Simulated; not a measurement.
The gradient vanishes at this geometry of GeSe3.

```xyz
4

Se     0.0392     0.0679     0.0000
Se     2.2959    -0.0860     0.0000
Se    -1.2224     1.9453     0.0000
Ge    -1.1127    -1.9272     0.0000
```
Charge 0, spin multiplicity 1.

Task: Minimum or saddle, according to PBE-D3(BJ)/def2-TZVP, restricted?

Result: First-order saddle, 72i cm⁻¹. Modes (cm⁻¹): 72i, 59, 76, 226, 334, 335. The lowest imaginary mode moves mainly Ge4, Se2, Se3, Se1. Stepping along it and relaxing lowers the energy by 27.0 kcal/mol: the atoms rearrange to a network that is a cis-bent chain Se–Ge–Se–Se, and the point group is then Cs (first-order saddle, 80i cm⁻¹). Further pushes lead 38.3 kcal/mol lower still, to a minimum (three-dimensional, 5 bonds (1 Ge with 3 neighbours, 2 Se with 2 neighbours, 1 Se with 3 neighbours); Cs). The finite-difference Hessian keeps the D3 coordination weights fixed. Another start of this set ends 1.95 kcal/mol lower than the final point ([Ge]1[Se][Se][Se]1; C2v). The multiplicity was held at 1; other spin states were not compared, and one may lie lower.
